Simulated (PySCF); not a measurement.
Species: C2HIN2S.
Bonds: I1–C2, C2–N3 (aromatic), N3–C4 (aromatic), C4–S5 (aromatic), S5–N6 (aromatic), C2–N6 (aromatic). Hydrogens: H7 on C4.

Computed by this run: PySCF, PBE0-D3(BJ)/def2-SVP geometry optimisation, gas phase, def2 core potentials past Kr; density fitting, grid level 1; the optimiser is geomeTRIC in internal coordinates, started from a GFN2-xTB structure with every atom displaced at random (about 0.01 Å).

Step 0: E = -23989.1752 eV
```
atom  x, y, z in Å  |  force x, y, z in eV/Å
I1      2.8964   -0.9005    0.1927   -0.356   0.159  -0.031
C2      0.9226   -0.1907    0.0274    0.675   0.665  -0.200
N3     -0.1186   -1.0235    0.2512    2.855  -1.883   0.530
C4     -1.1693   -0.3718    0.0992   -4.031   1.142  -0.326
S5     -0.9359    1.2727   -0.3443   -0.547   0.037   0.064
N6      0.6746    1.0539   -0.2936    1.480  -0.172  -0.014
H7     -2.1657   -0.8053    0.2268   -0.075   0.053  -0.024
```

Step 1: E = -23989.3138 eV
```
atom  x, y, z in Å  |  force x, y, z in eV/Å
I1      2.8954   -0.8904    0.1912   -0.019   0.033  -0.008
C2      0.9390   -0.1803    0.0222    0.022  -0.223   0.072
N3     -0.0893   -1.0348    0.2594   -0.730   0.221  -0.061
C4     -1.2158   -0.3714    0.0965    0.942  -0.346   0.096
S5     -0.9354    1.2597   -0.3340    0.062   0.201  -0.064
N6      0.7168    1.0605   -0.3012   -0.221   0.154  -0.038
H7     -2.2067   -0.8085    0.2254   -0.056  -0.041   0.003
```

Question: Estimate the geometry and energy of step 2. (The exact step hangs on the optimiser's Hessian estimate; all steps are aligned on step 1, rigid shifts and turns removed.)

Answer: E = -23989.3183 eV, largest force 0.467 eV/Å
```
atom  x, y, z in Å  |  force x, y, z in eV/Å
I1      2.8926   -0.8837    0.1865    0.007   0.002   0.007
C2      0.9324   -0.1897    0.0278    0.158   0.147  -0.050
N3     -0.0958   -1.0450    0.2631   -0.314   0.339  -0.068
C4     -1.2008   -0.3667    0.0970   -0.086  -0.393   0.082
S5     -0.9384    1.2685   -0.3391    0.173  -0.107   0.039
N6      0.7086    1.0549   -0.2980    0.094   0.002  -0.006
H7     -2.1945   -0.8035    0.2221   -0.031   0.010  -0.004
```

The energy changes by -0.0045 eV. The first-order estimate −F·Δx gives -0.0192 eV and the mean of the old and new forces, exact on a quadratic surface, -0.0044 eV. The step makes an angle of 64° with the force vector and moves no atom by more than 0.016 Å.

The cost below is that of the whole optimisation. Hardware: one thread of an Intel Xeon 6975P-C, shared host with 192 logical CPUs at a one-minute load of 24. Cost: 22 s of wall time, 0.45 GiB resident at most.
